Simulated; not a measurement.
Total energies of Ti(NCO)4 (TiC4N4O4) from the program at PBE0-D4/def2-TZVP, gas phase (1 Eh = 27.2114 eV = 2625.5 kJ/mol). The reference geometry is relaxed at PBE-D4/def2-SVP.

Cartesian coordinates in Å:
```
Ti -0.0027 0.0069 0.0014
N 1.2727 -1.1886 0.6776
C 2.0959 -1.9763 1.1214
O 2.8902 -2.7350 1.5493
N -1.3749 -0.9548 -0.8386
C -2.2642 -1.5909 -1.3859
O -3.1220 -2.2036 -1.9136
N 0.8103 1.1503 -1.2416
C 1.3388 1.8816 -2.0669
O 1.8483 2.5881 -2.8611
N -0.7182 1.0185 1.4079
C -1.1690 1.6822 2.3306
O -1.6052 2.3216 3.2197
```

```tsv
state	geometry	energy (Eh)
charge 0 singlet	reference	-1521.37085
charge 1 doublet	reference	-1520.98383
charge 1 doublet	relaxed at PBE-D4/def2-SVP	-1520.98575
charge -1 doublet	reference	-1521.46052
charge -1 doublet	relaxed at PBE-D4/def2-SVP	-1521.47481
free Ti atom (triplet)	–	-849.14317
free N atom (quartet)	–	-54.54382
free C atom (triplet)	–	-37.80537
free O atom (triplet)	–	-75.01860
```

Single mean-field runs in def2-TZVP are fitted with def2-universal-jkfit.

(1) Work out the vertical ionisation energy to the doublet.

(2) Work out the vertical electron affinity, to the doublet.

(3) Give the fundamental gap IE − EA, the Mulliken electronegativity (IE + EA)/2 and the hardness (IE − EA)/2.

(4) How much does the charge 1 doublet relax, and what is the adiabatic ionisation energy?

(5) How much does the charge -1 doublet relax, and what is the adiabatic electron affinity?

(6) What is the binding energy per atom against free atoms?

(1) E(charge 1 doublet) − E(charge 0 singlet) = -1520.98383 − (-1521.37085) = 0.38702 Eh = 10.53 eV. For comparison, −ε of the highest occupied level is 9.03 eV at this level, 1.50 eV less.

(2) E(charge 0 singlet) − E(charge -1 doublet) = -1521.37085 − (-1521.46052) = 0.08967 Eh = 2.44 eV. The basis lacks diffuse functions, which makes affinities too small.

(3) From the values in Eh: IE − EA = 0.38702 − 0.08967 = 0.29735 Eh = 8.09 eV; (IE + EA)/2 = 6.49 eV; (IE − EA)/2 = 4.05 eV. The HOMO–LUMO gap of the same run is 5.33 eV, 2.76 eV smaller than the fundamental gap.

(4) Relaxation: -1520.98383 − (-1520.98575) = 0.00192 Eh = 0.05 eV. Adiabatic ionisation energy: 0.38510 Eh = 10.48 eV, without zero-point energy. 

(5) Relaxation: -1521.46052 − (-1521.47481) = 0.01429 Eh = 0.39 eV. Adiabatic electron affinity: 0.10396 Eh = 2.83 eV, without zero-point energy. 

(6) Atoms: 1 × (-849.14317) + 4 × (-54.54382) + 4 × (-37.80537) + 4 × (-75.01860) = -1518.61433 Eh. Binding: -1518.61433 − (-1521.37085) = 2.75652 Eh = 75.01 eV, or 5.77 eV for each of 13 atoms (no zero-point energy, no counterpoise term).

Run times: 5 timed runs behind this (PBE0-D4/def2-TZVP single point; inputs of 13 atoms) needed 2.3 to 8 s of wall time each (median 5.5 s), on one NVIDIA H100 GPU, with 2 threads of AMD EPYC 7R13. Launch command: `dft run in.yaml --threads 2 --pin off --events-out ev --progress --plain --max-ram 22528MiB --backend cuda --devices 0, --max-vram 18GiB`. The hosts and some GPUs were shared with other jobs. The program was a development build.
